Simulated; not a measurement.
Values are calculated unless marked as measured or tabulated.
Rn70+, configuration [Ne] 3s2 3p3.5 4f0.5 (fractional occupations, a model configuration). Level of theory: scalar-relativistic Kohn-Sham, SCAN, spin-polarised, spherical densities, finite nucleus; open shells are filled with parallel spins first (spin-orbit coupling, left out, can overturn this in heavy ions); meta-GGA in the generalised Kohn-Sham scheme; Fermi nuclear charge, rms radius 5.6915 fm (a radial shooting solver on a logarithmic mesh with Libxc functionals).

Local quantities along the radius. ELF = 1/(1 + alpha^2) is the electron localisation function; alpha = (tau - tau_W)/tau_unif compares the Pauli kinetic energy density with that of the uniform gas (summed over spins). tau is taken from the large components.

```
   r/bohr * ELF (the largest magnitude, 1, reaches the edge; | marks zero)
  0.00092 |                                                      *
  0.00116 |                                                      *
 0.001452 |                                                      *
 0.001831 |                                                      *
 0.002309 |                                                      *
 0.002888 |                                                      *
 0.003642 |                                                      *
 0.004557 |                                                      *
 0.005747 |                                                      *
 0.007247 |                                                     *
 0.009067 |                                                   *
  0.01143 |                                              *
  0.01431 |                                  *
  0.01804 |                     *
  0.02275 |                 *
  0.02846 |                        *
   0.0359 |                                     *
  0.04491 |                                            *
  0.05664 |                                            *
  0.07142 |                              *
  0.08936 |          *
   0.1127 |               *
    0.141 |                                       *
   0.1778 |                                          *
   0.2242 |                      *
   0.2805 |  *
   0.3538 *
   0.4426 *
   0.5582 *
   0.7039 *
```

On this mesh the ELF has minima near r = 0.023, 0.10 bohr, which separate the shells, and maxima near 0.051 (0.84), 0.16 (0.80).

Timing: the calculation behind this took 0.12 s of wall time on one thread (processor not recorded).
